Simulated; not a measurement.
Species: N+. Configuration: [He] 2s2 2p2. Method: non-relativistic Kohn-Sham, AM05, spin-unpolarised, spherical densities, point nucleus; computed with a radial shooting solver on a logarithmic mesh with Libxc functionals.

Normalised radial functions P(r) = r R(r), r in bohr:

| r | 2p |
|---|---|
| 0.02239 | 0.0053 |
| 0.02757 | 0.0079 |
| 0.03367 | 0.0115 |
| 0.04146 | 0.0170 |
| 0.05104 | 0.0249 |
| 0.06284 | 0.0363 |
| 0.07676 | 0.0517 |
| 0.0945 | 0.0740 |
| 0.1164 | 0.1046 |
| 0.1433 | 0.1458 |
| 0.1764 | 0.1997 |
| 0.2154 | 0.2651 |
| 0.2652 | 0.3479 |
| 0.3266 | 0.4442 |
| 0.4021 | 0.5495 |
| 0.4911 | 0.6519 |
| 0.6046 | 0.7485 |
| 0.7444 | 0.8190 |
| 0.9166 | 0.8463 |
| 1.128 | 0.8183 |
| 1.378 | 0.7371 |
| 1.697 | 0.6061 |
| 2.089 | 0.4496 |
| 2.572 | 0.2955 |
| 3.142 | 0.1726 |
| 3.869 | 0.0833 |
| 4.763 | 0.0326 |

2p: eigenvalue -20.583 eV, 0 radial nodes, <r> = 1.28 bohr, 90 % of the charge inside 2.15 bohr.

The run behind this took 0.04 s of wall time on one thread (processor not recorded).
